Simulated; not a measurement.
CHBN, SMILES `[BH-][N+]#[C-]` (charge -1, multiplicity 1).

Cartesian coordinates (Å):
SMILES: [BH-][N+]#[C-]
```xyz
4

B     -0.7747     0.5864    -0.2793
N      0.5456     0.0387    -0.5356
C      1.6496    -0.2939    -0.7898
H     -1.4205    -0.3311     0.2231
```
Charge -1, spin multiplicity 1.

Task: Give the natural occupations of the active orbitals, the CASSCF energy and the corrected energy for frozen-core SC-NEVPT2@CASSCF(2e,2o)/aug-cc-pVTZ // PBE0-D3(BJ)/def2-TZVPD.

Result: 
```
Quantity                    Value
-------------------  ------------
natural occupations    1.94, 0.06
CASSCF energy        -117.5614 Ha
corrected energy     -117.9752 Ha
```
